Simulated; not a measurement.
Basis-set extrapolation for C$_{3}$H$_{7}$BO, SMILES `BC1(O)CC1` (PBE0-D4/def2-TZVP geometry, frozen core). Multiplicity 1, RHF reference.

```tsv
	def2-TZVPP	def2-QZVPP
HF	-217.241171	-217.251318
MP2 correlation	-0.856548	-0.913716
CCSD(T) correlation	-0.928605	not run
```

Energies in hartree. Use E(X) = E(∞) + A·exp(−7.88·√X) for Hartree–Fock and E(X) = E(∞) + B·X^(−2.97) for correlation, with X = 3 and 4, and add CCSD(T) minus MP2 of the smaller set to the MP2 limit.

Task: What is the CCSD(T) energy at the basis-set limit?

Result: HF limit: -217.251318 + (-0.010147) × 0.13774 = -217.25272. MP2 limit: -0.913716 + (-0.057168) × 0.74074 = -0.95606. Higher-order term: -0.928605 − (-0.856548) = -0.07206. Total: -218.28084 hartree, 291.6 kJ/mol below CCSD(T)/def2-TZVPP.

Wall times of runs on this molecule (12 atoms): PBE0-D4/def2-TZVPP single point, 2.5 s; CCSD(T)/def2-TZVPP single point, 2.2 min. They ran on 4 threads of Arm Neoverse V1. The hosts were shared, so the times are rough. The program was a development build.
